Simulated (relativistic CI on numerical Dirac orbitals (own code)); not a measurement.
## Radial parameters of Sg⁹⁴⁺

These numbers are calculated, not measured: Dirac-Coulomb-Breit CI, KLI orbitals optimised for each configuration, model QED (radiative potential, 1s self-energy scaled to tabulated hydrogen-like ionisation energies), unscaled Slater integrals (own radial code, finite nucleus).

Slater integrals F^k, G^k are unscaled and averaged over j, outside the closed core [Ne]; ζ comes from projecting the Hamiltonian with its Breit term on Σ l·s of the shell.

- 3s.3p: G^1(3s,3p) = 1.0829e+06, ζ(3p) = 1.2072e+07 cm⁻¹; <r>(3s) = 0.1101, <r^2>(3s) = 0.01402, <r>(3p) = 0.1134, <r^2>(3p) = 0.0151 (bohr units).
- 3p2: F^2(3p,3p) = 829280, ζ(3p) = 1.2074e+07 cm⁻¹; <r>(3p) = 0.1134, <r^2>(3p) = 0.01511 (bohr units).
- 3s.3d: G^2(3s,3d) = 745490, ζ(3d) = 1.3921e+06 cm⁻¹; <r>(3s) = 0.1101, <r^2>(3s) = 0.01403, <r>(3d) = 0.1037, <r^2>(3d) = 0.0124 (bohr units).

Averages of the first 10 configurations, taken without configuration mixing, which lowers the lowest level and can move excited configurations by several eV; other configurations of the list can lie among them:

| Configuration | Parity | States | Average energy above the lowest level (eV) |
| --- | --- | --- | --- |
| 3s2 | even | 1 | 4.9 |
| 3s.3p | odd | 12 | 1774.5 |
| 3p2 | even | 15 | 3582.5 |
| 3s.3d | even | 20 | 3103.1 |
| 3d2 | even | 45 | 6220.9 |
| 3p.3d | odd | 60 | 4894.6 |
| 3p.4s | odd | 12 | 9874.8 |
| 3s.4s | even | 4 | 8075.4 |
| 3d.4s | even | 20 | 11185.5 |
| 3s.4p | odd | 12 | 8807.5 |

Run time: the calculation behind this needed 0.76 s (wall time) on one thread (processor not recorded).
